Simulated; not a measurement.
Question: Ionisation ladder of neptunium, from Np66+ to Np92+ (ions without a valid solution omitted). Each ion is in the ground configuration listed by NIST, and IE = E(next ion) - E(this ion), with E = 0 for the bare nucleus. Calculated with a radial shooting solver on a logarithmic mesh with Libxc functionals: scalar-relativistic Kohn-Sham, SCAN, spin-polarised, spherical densities, finite nucleus; open shells are filled with parallel spins first (spin-orbit coupling, left out, can overturn this in heavy ions); meta-GGA in the generalised Kohn-Sham scheme; Fermi nuclear charge, rms radius 5.7436 fm.

| species | configuration | IE, Delta-SCF (eV) | -e(HOMO) (eV) | HOMO |
|---|---|---|---|---|
| Np66+ | [Ar] 3d9 | 7870.3 | 7790.8 | 3d down |
| Np67+ | [Ar] 3d8 | 8040.2 | 7960.5 | 3d down |
| Np68+ | [Ar] 3d7 | 8210.2 | 8130.4 | 3d down |
| Np69+ | [Ar] 3d6 | 8379.9 | 8300.3 | 3d down |
| Np70+ | [Ar] 3d5 | ? | 8532.4 | 3d up |
| Np71+ | [Ar] 3d4 | 8793.6 | 8709.9 | 3d up |
| Np72+ | [Ar] 3d3 | 8971.6 | 8887.7 | 3d up |
| Np73+ | [Ar] 3d2 | 9149.5 | 9065.7 | 3d up |
| Np74+ | [Ar] 3d1 | 9327.2 | 9243.5 | 3d up |
| Np75+ | [Ar] | 10268.6 | 10197.9 | 3p |
| Np76+ | [Ne] 3s2 3p5 | ? | 10354.9 | 3p down |
| Np77+ | [Ne] 3s2 3p4 | 10577.0 | 10508.9 | 3p down |
| Np78+ | [Ne] 3s2 3p3 | 10795.1 | 10721.9 | 3p up |
| Np79+ | [Ne] 3s2 3p2 | ? | 10881.8 | 3p up |
| Np83+ | [Ne] | 26980 | 26782 | 2p |
| Np84+ | [He] 2s2 2p5 | ? | 27209 | 2p down |
| Np85+ | [He] 2s2 2p4 | 27815 | 27626 | 2p down |
| Np86+ | [He] 2s2 2p3 | 28421 | 28214 | 2p up |
| Np87+ | [He] 2s2 2p2 | 28856 | 28652 | 2p up |
| Np88+ | [He] 2s2 2p1 | 29277 | 29079 | 2p up |
| Np89+ | [He] 2s2 | 33351 | 33206 | 2s |
| Np92+ | 1s1 | 135508 | 134862 | 1s up |

Estimate the withheld Delta-SCF values.

Answer: Np70+: 8615.8 eV (NIST 8480); Np76+: 10424.6 eV (NIST 10130); Np79+: 10954.0 eV (NIST 11730); Np84+: 27405 eV (NIST 26300).

Run times: 24 timed runs behind this took 0.08 to 0.2 s of wall time each (median 0.13 s), on one thread (processor not recorded).
